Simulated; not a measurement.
Reactions of `[CH3][Ge]([OH])([OH])[Cl]`.

Calculated with an electronic-structure code (gas phase, PBE0-D4/def2-TZVP geometries, no zero-point term in ΔE). CCSD(T)/CBS adds triple-zeta CCSD(T) − MP2 to the extrapolated MP2 energy (def2 sets, frozen cores). This one scheme is used for every species, atoms too. Functionals use def2-TZVPP. B3LYP here is the variant with VWN-RPA as its local correlation; programs differ in this. No spin–orbit coupling; open shells (•) take unrestricted orbitals. Spin–orbit coupling would lower the free atoms: a little for C, Cl, O; clearly for Ge. Bonds to Ge are less sure, by a few kJ/mol each and by 10 to 20 or more in all where they break to atoms, as the def2 sets lack core-valence functions. Scalar relativity is left out up to krypton. Each species was taken in one conformer, which may not be the lowest.

| reaction | CCSD/CBS(def2) (eV) | PBE0-D4 (eV) | B3LYP-D4 (eV) | PBE-D4 (eV) |
| --- | --- | --- | --- | --- |
| `[CH3][Ge]([OH])([OH])[Cl]` + SiH₄ → `[OH][Ge]([OH])([SiH3])[Cl]` + CH₄ | -0.15 | -0.26 | -0.25 | -0.31 |
| `[CH3][Ge]([OH])([OH])[Cl]` → Cl• + `[CH3][Ge]([OH])[OH]`• | 4.53 | 4.49 | 4.30 | 4.42 |
| `[CH3][Ge]([OH])([OH])[Cl]` + `BSC(O)OC` → `C[O][Ge]([CH3])([OH])[Cl]` + `BSC(O)O` | 0.13 | 0.14 | 0.13 | 0.13 |
| `[CH3][Ge]([OH])([OH])[Cl]` + NH₃ → `[CH3][Ge]([NH2])([OH])[Cl]` + H₂O | 0.24 | 0.25 | 0.29 | 0.27 |
| `[CH3][Ge]([OH])([OH])[Cl]` + H₂ → `[OH][GeH]([OH])[Cl]` + CH₄ | -0.20 | -0.20 | -0.22 | -0.18 |
| `[CH3][Ge]([OH])([OH])[Cl]` → C• + Cl• + Ge• + 5 H• + 2 O• | 37.19 | 37.36 | 37.24 | 38.16 |
| `[CH3][Ge]([OH])([OH])[Cl]` + `[BH2][AlH][OH]` → `[BH2][AlH][O]C` + `[OH][GeH]([OH])[Cl]` | 1.20 | 1.13 | 1.08 | 1.10 |
| `[CH3][Ge]([OH])([OH])[Cl]` + H–F → `[CH3][Ge]([OH])([F])[Cl]` + H₂O | -0.30 | -0.31 | -0.34 | -0.32 |
| `[CH3][Ge]([OH])([OH])[Cl]` + `C=CC(=O)OC` → `C[O][Ge]([CH3])([OH])[OH]` + `C=CC(=O)Cl` | 1.04 | 1.07 | 1.00 | 0.98 |
| `[CH3][Ge]([OH])([OH])[Cl]` + H₂O → `[CH3][Ge]([OH])([OH])[OH]` + HCl | 0.41 | 0.47 | 0.43 | 0.46 |

**Question.** Give the CCSD(T)/CBS values in the same order. (Best estimate.)

**Answer.** The calculation gave: -0.17, 4.62, 0.14, 0.24, -0.15, 37.83, 1.21, -0.28, 1.00, 0.41 eV.

Largest T1 diagnostic: 0.015, for `C=CC(=O)Cl`.

Wall times of runs on species here (2 to 14 atoms): PBE-D4/def2-TZVPP single point (22 runs), 0.1 to 6.5 s each on 2 to 4 threads, plus one NVIDIA H100 GPU for 3 of the runs; B3LYP-D4/def2-TZVPP single point (22 runs), 0.1 to 11 s each on 2 to 4 threads, plus one NVIDIA H100 GPU for 3 of the runs; CCSD(T)/def2-TZVPP single point (22 runs), 0.1 s to 7.8 min each on 2 to 4 threads, plus one NVIDIA H100 GPU for 6 of the runs; PBE0-D4/def2-TZVP vibrational analysis (17 runs), 0.15 s to 3.6 min each on 2 to 4 threads, plus one NVIDIA H100 GPU for one of the runs. They ran on various AMD EPYC and Arm Neoverse processors (where recorded). Some hosts and some GPUs were shared with other jobs. The program was a development build.
